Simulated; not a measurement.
Reactions of FGeHO, SMILES `[OH][Ge][F]`.

Program: an electronic-structure code. Geometries: PBE0-D4/def2-TZVP. ΔE: electronic, gas phase. CCSD(T)/CBS adds triple-zeta CCSD(T) − MP2 to the extrapolated MP2 energy (def2 sets, frozen cores). This one scheme is used for every species, atoms too. DFT in def2-TZVPP. Open shells (•) are unrestricted, without spin–orbit coupling. Spin–orbit coupling would lower the free atoms: a little for F, O; clearly for Ge. For Ge, Mg outer-core shells are correlated without core-valence functions, so the limit isn't a true one: a few kJ/mol of doubt a bond, and 10 to 20 or more in all where bonds break to atoms. Scalar relativity is left out up to krypton. One conformer a species, not always the lowest.

| reaction | CCSD(T)/CBS(def2) (eV) |
| --- | --- |
| `[OH][Ge][F]` + `CNC` → `C[N](C)[Ge][OH]` + H–F | ? |
| `[OH][Ge][F]` → F• + Ge• + H• + O• | 15.03 |
| `[OH][Ge][F]` + CH₃OH → `C[O][Ge][F]` + H₂O | -0.06 |
| `[OH][Ge][F]` + H₂O → `[OH][Ge][OH]` + H–F | 0.42 |
| `[OH][Ge][F]` + NH₃ → `[NH2][Ge][OH]` + H–F | ? |
| `[OH][Ge][F]` + `C[CH](C)[Mg][CH](C)C` → `C[CH](C)[Ge][F]` + `C[CH](C)[Mg][OH]` | -0.44 |
| `[OH][Ge][F]` + CH₃SH → `C[S][Ge][OH]` + H–F | 0.26 |
| `[OH][Ge][F]` + H₂S → `[OH][Ge][SH]` + H–F | ? |
| `[OH][Ge][F]` + CH₃OH → `C[O][Ge][OH]` + H–F | 0.29 |
| `[OH][Ge][F]` + NH₃ → `[NH2][Ge][F]` + H₂O | 0.25 |

(1) Fill in the missing values. (Best estimate.)

Largest T1 diagnostic: 0.015, for `C[O][Ge][OH]`.

## Answers

(1) Computed: `[OH][Ge][F]` + `CNC` → `C[N](C)[Ge][OH]` + H–F: +0.54 eV; `[OH][Ge][F]` + NH₃ → `[NH2][Ge][OH]` + H–F: +0.66 eV; `[OH][Ge][F]` + H₂S → `[OH][Ge][SH]` + H–F: +0.27 eV.

Wall times of runs on species here (2 to 21 atoms): PBE0-D4/def2-TZVPP single point (19 runs), 0.15 to 7.5 s each on 2 to 4 threads, plus one NVIDIA H100 GPU for one of the runs; PBE0-D4/def2-TZVP vibrational analysis (16 runs), 0.8 s to 3.3 min each on 2 to 4 threads. They ran on various AMD EPYC, Arm Neoverse and Intel Xeon processors (where recorded). Some hosts and some GPUs were shared with other jobs. The program was a development build.
